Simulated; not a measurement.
Consider the cleavage of the Ge–Ge bond: `[F][GeH]([Cl])[GeH3]` + `C=N` → `C=[N][GeH]([F])[Cl]` + GeH₄.

Isolated molecules relaxed with PBE0-D4/def2-TZVP; ΔE leaves out vibrations. CCSD(T)/CBS is the MP2 limit (def2-TZVPP, def2-QZVPP) plus CCSD(T) − MP2 in def2-TZVPP, frozen cores. This one scheme is used for every species. DFT in def2-TZVPP. For Ge outer-core shells are correlated without core-valence functions, which leaves a few kJ/mol of doubt a bond. Scalar relativity is left out up to krypton. Each species was taken in one conformer, which may not be the lowest.

(1) Is it downhill or uphill in electronic energy at CCSD(T)/CBS, and by how much? (Best estimate.)

(2) What do these levels give: LDA (SPW92), PBE-D4, revPBE-D4, B97M-V, r2SCANh-D4, ωB97X-V, r2SCANh, LC-ωPBE, HF/def2-SVP, MP2/def2-QZVPP, HF/CBS(def2), CCSD/CBS(def2)? (Best estimate.)

Largest T1 diagnostic among the species: 0.012.

## Answers

(1) The calculation gave: Uphill: ΔE = +0.14 eV.

(2) The program gave: LDA (SPW92) 0.16, PBE-D4 0.23, revPBE-D4 0.18, B97M-V 0.07, r2SCANh-D4 0.14, ωB97X-V 0.12, r2SCANh 0.15, LC-ωPBE 0.15, HF/def2-SVP 0.03, MP2/def2-QZVPP 0.08, HF/CBS(def2) 0.05, CCSD/CBS(def2) 0.16 eV.

Leaving LDA and LC-ωPBE aside and taking each functional with its dispersion term where it has one, the values spread over 0.16 eV, from B97M-V to PBE-D4. LDA lies −0.08 eV from PBE without D4. From BLYP to BHLYP (50 % exact exchange), in def2-TZVPP and without D4, ΔE moves by −0.08 eV.

Wall times of runs on species here (5 to 8 atoms): revPBE-D4/def2-TZVPP single point (4 runs), 0.65 to 1.9 s each; CCSD(T)/def2-SVP single point (4 runs), 0.55 to 8.5 s each; PBE0-D4/def2-TZVP relaxation (4 runs), 2.5 to 28 s each; PBE0-D4/def2-TZVP vibrational analysis (4 runs), 11 s to 2.6 min each. They ran on 2 to 4 threads of Intel Xeon 6975P-C (where recorded). Some hosts were shared, so the times are rough. The program was a development build.
